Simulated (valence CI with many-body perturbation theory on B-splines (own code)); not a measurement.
## Fm86+: electric-dipole lines

Level of theory: relativistic CI+MBPT: four valence electrons over a frozen Dirac-Fock core [Ne], a basis of 11 s, 11 p, 9 d, 7 f, 5 g, 2 h, 1 i functions for each j, with the one-electron correlation potential Σ1 (screened to all orders), the two-electron term Σ2, the three-electron term Σ3, Breit, model QED; selected single and double excitations, second order for the rest (own B-spline code, finite nucleus).

No measured spectrum was set against this ion. As an estimate, large intervals hold to a few tenths of a per cent, small ones and those within an open d or f shell to about a per cent.

Lines 51 to 100 of 275 in falling wavelength, among levels below 317.87 Ry, chosen from the strongest by gf and those to the six lowest levels. Wavelengths and rates use the calculated energies. Electric multipoles are in the length gauge, E1 and E2 with the static RPA response of the core. Weak lines are less certain than strong ones. Lines between different terms over intervals too small for the method are left out, as are lines whose strength nearly cancels. The highest levels of a list are the least certain.

Levels are named by their leading jj configuration (3d3/2^4 stands for four electrons in 3d with j = 3/2), which in mixed levels can hold well under half, so a name can repeat and another be missing. Letters in brackets count levels of one name in rising energy.

```
λ vac (nm)                           Upper                           Lower   A (s⁻¹)  log gf  Branch %
     3.953  (3s 3p1/2 3p3/2 3d5/2) J=3 [c]          (3s^2 3p3/2 3d5/2) J=4  7.01e+10   -0.94       0.3
     3.948      (3s 3p1/2 3d3/2^2) J=2 [a]  (3s 3p1/2 3p3/2 3d3/2) J=3 [a]  4.50e+10   -1.28       2.5
     3.932          (3s 3p1/2^2 3p3/2) J=1          (3s^2 3p1/2 3p3/2) J=1  3.65e+10   -1.60       0.5
     3.912  (3s 3p1/2 3p3/2 3d5/2) J=4 [c]          (3s^2 3p3/2 3d5/2) J=4  3.84e+10   -1.10       0.3
     3.878  (3s 3p1/2 3p3/2 3d3/2) J=2 [d]          (3s^2 3p3/2 3d3/2) J=3  6.06e+10   -1.17       0.1
     3.852          (3s 3p1/2 3d3/2^2) J=3      (3s 3p1/2 3p3/2 3d3/2) J=4  1.05e+11   -0.79       6.5
     3.852      (3s 3p1/2 3p3/2 3d3/2) J=4          (3s 3p1/2 3p3/2^2) J=3  1.45e+10   -1.54       9.5
     3.849           (3p1/2^2 3p3/2^2) J=2          (3s 3p1/2 3p3/2^2) J=3  1.44e+11   -0.80       1.1
     3.842          (3s^2 3p1/2 3d3/2) J=2          (3s^2 3p1/2 3p3/2) J=1  4.77e+07   -4.28       0.2
     3.839       (3p1/2^2 3p3/2 3d3/2) J=2           (3p1/2^2 3p3/2^2) J=2  4.10e+10   -1.34       0.2
     3.766       (3p1/2^2 3p3/2 3d3/2) J=1           (3p1/2^2 3p3/2^2) J=2  1.52e+11   -1.01       1.4
     3.756          (3s 3p1/2^2 3d3/2) J=1          (3s 3p1/2^2 3p3/2) J=2  1.56e+10   -2.00      12.1
     3.628          (3s 3p1/2^2 3d3/2) J=2          (3s 3p1/2^2 3p3/2) J=2  1.59e+10   -1.80      12.2
     3.571       (3p1/2^2 3p3/2 3d3/2) J=3      (3s 3p1/2 3p3/2 3d3/2) J=4  6.19e+10   -1.08       0.1
     3.551       (3p1/2^2 3p3/2 3d3/2) J=2  (3s 3p1/2 3p3/2 3d3/2) J=3 [a]  6.26e+10   -1.23       0.4
     3.191          (3s^2 3p1/2 3d3/2) J=1          (3s^2 3p1/2 3p3/2) J=2  2.51e+10   -1.94       0.0
     3.094          (3s^2 3p1/2 3d3/2) J=1          (3s^2 3p1/2 3p3/2) J=1  2.05e+09   -3.05       0.0
     2.156  (3s 3p1/2 3p3/2 3d5/2) J=2 [b]          (3s^2 3p3/2 3d3/2) J=2  1.09e+11   -1.42       1.3
     2.126          (3s 3p1/2^2 3d5/2) J=2          (3s^2 3p1/2 3d3/2) J=1  1.92e+11   -1.19      13.0
     2.101  (3s 3p1/2 3p3/2 3d5/2) J=4 [b]          (3s^2 3p3/2 3d3/2) J=3  8.75e+10   -1.28       2.4
     2.035  (3s 3p1/2 3p3/2 3d5/2) J=3 [d]          (3s^2 3p3/2 3d3/2) J=2  7.54e+10   -1.48       0.2
     2.014  (3s 3p1/2 3p3/2 3d5/2) J=1 [a]      (3s 3p1/2 3p3/2^2) J=1 [b]  1.97e+11   -1.45       7.7
     1.940  (3s 3p1/2 3p3/2 3d5/2) J=1 [b]      (3s 3p1/2 3p3/2^2) J=1 [b]  1.83e+11   -1.51       1.7
     1.939          (3s 3p1/2^2 3d5/2) J=3          (3s^2 3p1/2 3d3/2) J=2  2.40e+10   -2.02       1.7
     1.903  (3s 3p1/2 3p3/2 3d5/2) J=2 [b]      (3s 3p1/2 3p3/2^2) J=2 [b]  4.14e+11   -0.95       4.8
     1.883  (3s 3p1/2 3p3/2 3d5/2) J=1 [c]      (3s 3p1/2 3p3/2^2) J=1 [b]  4.81e+11   -1.11       9.8
     1.880  (3s 3p1/2 3p3/2 3d5/2) J=3 [c]      (3s 3p1/2 3p3/2^2) J=2 [b]  2.66e+11   -1.01       1.1
     1.878          (3s^2 3d3/2 3d5/2) J=3          (3s^2 3p3/2 3d3/2) J=2  1.38e+12   -0.29       1.8
     1.877          (3s^2 3p3/2 3d5/2) J=2              (3s^2 3p3/2^2) J=2  9.97e+11   -0.58      82.9
     1.875          (3s 3p1/2^2 3d5/2) J=2          (3s^2 3p1/2 3d3/2) J=2  8.57e+08   -3.65       0.1
     1.874  (3s 3p1/2 3p3/2 3d5/2) J=1 [a]          (3s 3p1/2 3p3/2^2) J=0  4.10e+11   -1.19      16.2
     1.873      (3s 3p1/2 3p3/2 3d5/2) J=0      (3s 3p1/2 3p3/2^2) J=1 [b]  1.57e+12   -1.08      29.3
     1.863          (3s^2 3p1/2 3d5/2) J=2          (3s^2 3p1/2 3p3/2) J=2  1.98e+11   -1.29      11.8
     1.856  (3s 3p1/2 3p3/2 3d5/2) J=3 [b]          (3s 3p1/2 3p3/2^2) J=3  1.05e+12   -0.42      18.8
     1.855          (3s 3p1/2^2 3d5/2) J=2          (3s 3p1/2^2 3p3/2) J=1  9.36e+11   -0.62      63.3
     1.853  (3s 3p1/2 3p3/2 3d5/2) J=2 [a]      (3s 3p1/2 3p3/2^2) J=2 [a]  9.73e+11   -0.60      16.9
     1.852          (3s^2 3p1/2 3d5/2) J=3          (3s^2 3p1/2 3p3/2) J=2  1.35e+12   -0.31     100.0
     1.842          (3s^2 3d3/2 3d5/2) J=2          (3s^2 3p3/2 3d3/2) J=2  6.01e+11   -0.82       0.8
     1.837  (3s 3p1/2 3p3/2 3d5/2) J=2 [d]      (3s 3p1/2 3p3/2^2) J=1 [b]  1.74e+12   -0.36       3.5
     1.837  (3s 3p1/2 3p3/2 3d5/2) J=4 [b]          (3s 3p1/2 3p3/2^2) J=3  8.87e+11   -0.39      24.0
     1.836          (3s^2 3p3/2 3d5/2) J=1              (3s^2 3p3/2^2) J=0  1.58e+12   -0.62      75.6
     1.834          (3s^2 3d3/2 3d5/2) J=2          (3s^2 3p3/2 3d3/2) J=1  1.09e+12   -0.56       1.4
     1.829          (3s^2 3p1/2 3d5/2) J=2          (3s^2 3p1/2 3p3/2) J=1  1.48e+12   -0.43      88.2
     1.827          (3s 3p1/2^2 3d5/2) J=3          (3s 3p1/2^2 3p3/2) J=2  1.27e+12   -0.35      90.8
     1.825  (3s 3p1/2 3p3/2 3d5/2) J=2 [c]      (3s 3p1/2 3p3/2^2) J=1 [a]  1.50e+12   -0.43      19.7
     1.822  (3s 3p1/2 3p3/2 3d5/2) J=2 [b]          (3s 3p1/2 3p3/2^2) J=3  3.28e+11   -1.09       3.8
     1.821          (3s^2 3d3/2 3d5/2) J=3          (3s^2 3p3/2 3d3/2) J=3  1.85e+11   -1.19       0.2
     1.820  (3s 3p1/2 3p3/2 3d5/2) J=1 [c]      (3s 3p1/2 3p3/2^2) J=1 [a]  1.04e+12   -0.81      21.1
     1.817  (3s 3p1/2 3p3/2 3d5/2) J=3 [a]      (3s 3p1/2 3p3/2^2) J=2 [a]  1.96e+12   -0.17      83.2
     1.817          (3s^2 3d3/2 3d5/2) J=1          (3s^2 3p3/2 3d3/2) J=1  7.49e+11   -0.95       1.0
```

The calculation behind this took 3 min of wall time on one thread of Arm Neoverse V2. The host was shared with other jobs, which can slow a run.
